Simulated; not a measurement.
# Nudged elastic band run: C$_{2}$H$_{8}$GeO

Input:

```yaml
crystal:
  periodic: [false, false, false]
  atoms:
    - { symbol: Ge, position_ang: [0.021769, -0.052931, 0.186137] }
    - { symbol: H, position_ang: [-0.022113, -0.167665, 1.745998] }
    - { symbol: O, position_ang: [1.743515, 0.137293, -0.350609] }
    - { symbol: H, position_ang: [2.2926, -0.595491, -0.017778] }
    - { symbol: C, position_ang: [-0.839197, 1.586627, -0.440534] }
    - { symbol: H, position_ang: [-1.918067, 1.583732, -0.187259] }
    - { symbol: H, position_ang: [-0.366359, 2.471899, 0.027457] }
    - { symbol: H, position_ang: [-0.731602, 1.668771, -1.540146] }
    - { symbol: C, position_ang: [-0.772232, -1.659921, -0.627276] }
    - { symbol: H, position_ang: [-1.82899, -1.767033, -0.307329] }
    - { symbol: H, position_ang: [-0.742507, -1.58191, -1.73252] }
    - { symbol: H, position_ang: [-0.225519, -2.575373, -0.32364] }
basis:
  gaussian: { orbitals: def2-SVP }
hamiltonian:
  xc: pbe
neb:
  order_check: false
  images: 5
  f_tol: 0.05
  max_iterations: 60
  initial_path: linear
  final_atoms:
    - { symbol: Ge, position_ang: [-0.90692276, 0.06475678, 0.72926623] }
    - { symbol: H, position_ang: [1.57184905, -0.55380177, 1.57700383] }
    - { symbol: O, position_ang: [1.3817531, -0.0525641, 0.75873341] }
    - { symbol: H, position_ang: [1.57611757, -0.68307412, 0.03408014] }
    - { symbol: C, position_ang: [-0.84191541, 1.55077848, -0.64364743] }
    - { symbol: H, position_ang: [-1.851386, 1.62503273, -1.10586525] }
    - { symbol: H, position_ang: [-0.61895447, 2.5307254, -0.1755675] }
    - { symbol: H, position_ang: [-0.113894, 1.36541518, -1.46148195] }
    - { symbol: C, position_ang: [-0.86980148, -1.47321892, -0.61576796] }
    - { symbol: H, position_ang: [-0.63860194, -2.45033086, -0.14152847] }
    - { symbol: H, position_ang: [-1.89278311, -1.56478793, -1.04413738] }
    - { symbol: H, position_ang: [-0.18416255, -1.31093288, -1.47858667] }
```

Command:

```bash
$ dft run input.yaml --threads 4 --pin off --max-ram 5120MiB --backend cpu --events-out ev --progress --plain --runs-dir out
```

Output, in part (warnings, iteration lines, the closing report on the highest movable image, with atoms numbered from 0):

```
NEB end point (image 0): max|allowed force component| = 1.700e-2 eV/Å (the criterion of neb.relax_end_points is 1.000e-2)
NEB end point (image 6): max|allowed force component| = 2.394e-2 eV/Å (the criterion of neb.relax_end_points is 1.000e-2)
NEB iter   1: max|band force component| = 3.118e1 eV/Å  barrier→ = 11.8611 eV  barrier← = 10.5581 eV  Δτ_max = 0.2000 Å  (197 SCF iters)
NEB iter   2: max|band force component| = 4.155e0 eV/Å  barrier→ = 2.8748 eV  barrier← = 1.5718 eV  Δτ_max = 0.1998 Å  (172 SCF iters)
NEB iter   3: max|band force component| = 2.226e0 eV/Å  barrier→ = 2.1541 eV  barrier← = 0.8511 eV  Δτ_max = 0.1967 Å  (156 SCF iters)
NEB iter   4: max|band force component| = 9.007e-1 eV/Å  barrier→ = 1.7393 eV  barrier← = 0.4363 eV  Δτ_max = 0.1664 Å  (159 SCF iters)
NEB iter   5: max|band force component| = 6.242e-1 eV/Å  barrier→ = 1.5793 eV  barrier← = 0.2763 eV  Δτ_max = 0.0950 Å  (144 SCF iters)
NEB iter   6: max|band force component| = 7.056e-1 eV/Å  barrier→ = 1.5295 eV  barrier← = 0.2265 eV  CI = image 4  Δτ_max = 0.2000 Å  (141 SCF iters)
NEB iter   7: max|band force component| = 8.076e-1 eV/Å  barrier→ = 1.7956 eV  barrier← = 0.4926 eV  CI = image 4  Δτ_max = 0.1009 Å  (143 SCF iters)
NEB iter   8: max|band force component| = 1.292e0 eV/Å  barrier→ = 2.0770 eV  barrier← = 0.7740 eV  CI = image 4  Δτ_max = 0.0501 Å  (143 SCF iters)
NEB iter   9: max|band force component| = 9.081e-1 eV/Å  barrier→ = 2.1015 eV  barrier← = 0.7985 eV  CI = image 4  Δτ_max = 0.0996 Å  (147 SCF iters)
NEB iter  10: max|band force component| = 7.302e-1 eV/Å  barrier→ = 2.2102 eV  barrier← = 0.9072 eV  CI = image 4  Δτ_max = 0.2000 Å  (141 SCF iters)
NEB iter  11: max|band force component| = 5.975e-1 eV/Å  barrier→ = 2.2742 eV  barrier← = 0.9712 eV  CI = image 4  Δτ_max = 0.1731 Å  (140 SCF iters)
NEB iter  12: max|band force component| = 4.145e-1 eV/Å  barrier→ = 2.2565 eV  barrier← = 0.9535 eV  CI = image 4  Δτ_max = 0.1988 Å  (141 SCF iters)
NEB iter  13: max|band force component| = 1.873e-1 eV/Å  barrier→ = 2.2445 eV  barrier← = 0.9415 eV  CI = image 4  Δτ_max = 0.1984 Å  (144 SCF iters)
NEB iter  14: max|band force component| = 1.297e-1 eV/Å  barrier→ = 2.2322 eV  barrier← = 0.9292 eV  CI = image 4  Δτ_max = 0.1992 Å  (141 SCF iters)
NEB iter  15: max|band force component| = 1.917e-1 eV/Å  barrier→ = 2.2230 eV  barrier← = 0.9200 eV  CI = image 4  Δτ_max = 0.1001 Å  (140 SCF iters)
NEB iter  16: max|band force component| = 1.841e-1 eV/Å  barrier→ = 2.2194 eV  barrier← = 0.9164 eV  CI = image 4  Δτ_max = 0.0999 Å  (141 SCF iters)
NEB iter  17: max|band force component| = 8.587e-2 eV/Å  barrier→ = 2.2164 eV  barrier← = 0.9133 eV  CI = image 4  Δτ_max = 0.1983 Å  (142 SCF iters)
NEB iter  18: max|band force component| = 1.626e-1 eV/Å  barrier→ = 2.2159 eV  barrier← = 0.9128 eV  CI = image 4  Δτ_max = 0.0831 Å  (143 SCF iters)
NEB iter  19: max|band force component| = 8.200e-2 eV/Å  barrier→ = 2.2158 eV  barrier← = 0.9128 eV  CI = image 4  Δτ_max = 0.0276 Å  (145 SCF iters)
NEB iter  20: max|band force component| = 2.777e-2 eV/Å  barrier→ = 2.2158 eV  barrier← = 0.9128 eV  CI = image 4  Δτ_max = 0.0000 Å  (279 SCF iters)
Total energy: -60744.09828810 eV, -2232.3044382591 hartree
Atom 0 at    -0.631630     0.139663     0.372911 Å, force     0.001552    -0.000233    -0.001689 eV/Å
Atom 1 at     0.202546     0.107786     1.784633 Å, force     0.002594    -0.000228    -0.000425 eV/Å
Atom 2 at     1.331467    -0.190020     0.986321 Å, force    -0.001794     0.000432     0.001530 eV/Å
Atom 3 at     1.398886    -1.154557     1.153211 Å, force    -0.000140     0.000071    -0.000230 eV/Å
Atom 4 at    -0.341679     1.572681    -0.958993 Å, force    -0.000913     0.002555     0.000791 eV/Å
Atom 5 at    -1.294845     1.828231    -1.464943 Å, force     0.000224    -0.000501    -0.000230 eV/Å
Atom 6 at     0.056127     2.482349    -0.470447 Å, force    -0.000028     0.000692    -0.000993 eV/Å
Atom 7 at     0.384698     1.220278    -1.720049 Å, force     0.000429    -0.000877     0.001202 eV/Å
Atom 8 at    -1.059167    -1.505354    -0.655550 Å, force    -0.002617    -0.004387    -0.000358 eV/Å
Atom 9 at    -1.127876    -2.392995     0.003085 Å, force     0.000003     0.000745    -0.000743 eV/Å
Atom 10 at    -2.032120    -1.384197    -1.174718 Å, force     0.000555     0.000122     0.000035 eV/Å
Atom 11 at    -0.275107    -1.675868    -1.422961 Å, force     0.000134     0.001609     0.001111 eV/Å
Dipole moment:    -0.148652    -0.251235    -0.134344 e Å
```

The forces met the threshold. Neighbouring images differ by up to 2.2 eV, so the band resolves the path poorly. Another band between the same ends (5 images) ends at a top of the same energy, where a vibrational analysis finds 1 clearly imaginary mode. The orbitals stay closed-shell, which can raise the energy where a bond breaks towards radicals; this wasn't checked here.

Final band (atoms are numbered from 1 in the order of the input):

| image | path coordinate (Å) | energy (eV) | Ge1–H2 (Å) | H2–O3 (Å) |
| --- | --- | --- | --- | --- |
| 0 | 0.00 | 0.00 | 1.56 | 2.76 |
| 1 | 1.28 | 0.03 | 1.56 | 2.75 |
| 2 | 2.55 | 0.03 | 1.56 | 2.75 |
| 3 | 3.83 | 0.03 | 1.56 | 2.67 |
| 4 | 5.10 | 2.22 | 1.64 | 1.41 |
| 5 | 5.97 | 1.34 | 2.45 | 0.98 |
| 6 | 6.83 | 1.30 | 2.69 | 0.98 |

Time of the run: 79 s on 4 threads of Intel(R) Xeon(R) Platinum 8488C (Sapphire Rapids), with other jobs on the host, peak memory 0.18 GiB.
